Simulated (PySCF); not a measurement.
Choosing a molecule for a target property.

Each SMILES stands for a single optimised conformer of the isolated species, non-relativistic unless stated; the electronic structure was computed with PySCF and density fitting.

The conformers computed, where there is a choice (atom-mapped SMILES and torsion angles):
- `[CH3:1][C:2]#[C:3][C@@H:4]([SiH3:5])[SiH2:6]/[CH:7]=[CH:8]/[CH2:9][F:10]`: C3–C4–Si6–C7 -176°, C4–Si6–C7–C8 -107°, C7–C8–C9–F10 -138°
- `[CH3:1][C:2]1=[C:3]([F:4])[SiH2:5][Si@@H:6]1[CH:7]1[CH2:8][CH2:9][CH2:10]1`: Si5–Si6–C7–C8 93°
- `[CH3:1]/[N:2]=[CH:3]\[C@@:4]([CH3:5])([NH:6][CH3:7])[SiH2:8][CH3:9]`: N2–C3–C4–C5 40°, C3–C4–N6–C7 -67°, C3–C4–Si8–C9 -53°
- `[CH3:1][N:2]([CH3:3])[CH2:4]/[CH:5]=[N:6]\[SiH:7]([CH3:8])[CH3:9]`: C1–N2–C4–C5 -167°, N2–C4–C5–N6 -147°, C5–N6–Si7–C8 -115°
- `[CH3:1]/[CH:2]=[N:3]/[Si@H:4]([CH3:5])[CH2:6][N:7]([CH3:8])[CH3:9]`: C2–N3–Si4–C5 5°, N3–Si4–C6–N7 -146°, Si4–C6–N7–C8 -58°
- `[F:1][CH2:2][C@@H:3]1[O:4][C@H:5]([F:6])[C@@H:7]1[CH:8]1[CH2:9][CH2:10]1`: F1–C2–C3–O4 -170°, C5–C7–C8–C9 -176°

(1) Wanted: smallest rotational constant between 0.4 GHz and 0.54 GHz (GFN2-xTB) and HOMO–LUMO gap below 6.3 eV (PBE0/pcSseg-1), at GFN2-xTB geometries. Which candidate meets both?
A. `C/N=C\[C@@](C)(NC)[SiH2]C`
B. `FC[C@@H]1O[C@H](F)[C@@H]1C1CC1`
C. `CC#C[C@@H]([SiH3])[SiH2]/C=C/CF`
D. `C/C=N/[Si@H](C)CN(C)C`
E. `[SiH2]1[Si@H](C2CCC2)C(C)=C1F`
F. `CN(C)C/C=N\[SiH](C)C`

Answers

(1) F. Computed values:
```csv
species,smallest rotational constant,HOMO–LUMO gap
CC#C[C@@H]([SiH3])[SiH2]/C=C/CF,0.299 GHz,6.17 eV
[SiH2]1[Si@H](C2CCC2)C(C)=C1F,0.450 GHz,7.18 eV
CN(C)C/C=N\[SiH](C)C,0.514 GHz,5.98 eV
C/C=N/[Si@H](C)CN(C)C,0.565 GHz,5.35 eV
FC[C@@H]1O[C@H](F)[C@@H]1C1CC1,0.806 GHz,9.29 eV
C/N=C\[C@@](C)(NC)[SiH2]C,0.869 GHz,6.40 eV
```

Time and hardware: 6 timed runs behind this (PBE0/pcSseg-1 NMR shielding; inputs of 20 to 25 atoms) took 62 s to 2.4 min of wall time each (median 78 s), on one thread of various Arm Neoverse processors. The hosts were shared with other jobs, which can slow a run.
